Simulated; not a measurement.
All-electron atom: Sb4+ in [Kr] 4d9.5 5s1 6s0.5 (fractional occupations, a model configuration). Calculated with a radial shooting solver on a logarithmic mesh with Libxc functionals: scalar-relativistic Kohn-Sham, RPBE, spin-polarised, spherical densities, finite nucleus; open shells are filled with parallel spins first (spin-orbit coupling, left out, can overturn this in heavy ions); Fermi nuclear charge, rms radius 4.6802 fm.

Unscreened Slater integrals over Kohn-Sham orbitals (cm^-1). They are taken over the spin-up orbitals.

\begin{tabular}{lr}
integral & value \\ \hline
F0(6s,6s) & 51455 \\
F0(6s,5s) & 62675 \\
G0(6s,5s) & 4090.7 \\
F0(6s,4d) & 67775 \\
G2(6s,4d) & 3449.5 \\
F0(6s,4p) & 68611 \\
G1(6s,4p) & 2391.9 \\
F0(5s,5s) & 103560 \\
F0(5s,4d) & 124880 \\
G2(5s,4d) & 17487 \\
F0(5s,4p) & 127970 \\
G1(5s,4p) & 9906.5 \\
F0(4d,4d) & 198200 \\
F2(4d,4d) & 100460 \\
F4(4d,4d) & 66548 \\
F0(4d,4p) & 213430 \\
F2(4d,4p) & 108270 \\
G1(4d,4p) & 137630 \\
G3(4d,4p) & 85100 \\
F0(4p,4p) & 232840 \\
F2(4p,4p) & 122380 \\
\end{tabular}

Derived for the open shells (J is the average intra-shell exchange parameter used in DFT+U). 4d: Racah B = F2/49 - 5 F4/441 = 1296 cm^-1, C = 35 F4/441 = 5282 cm^-1, C/B = 4.08, F4/F2 = 0.662, J = (F2 + F4)/14 = 11930 cm^-1.

Time and hardware: the calculation behind this took 0.29 s of wall time on one thread of Arm Neoverse N1. The host was shared with other jobs, which can slow a run.
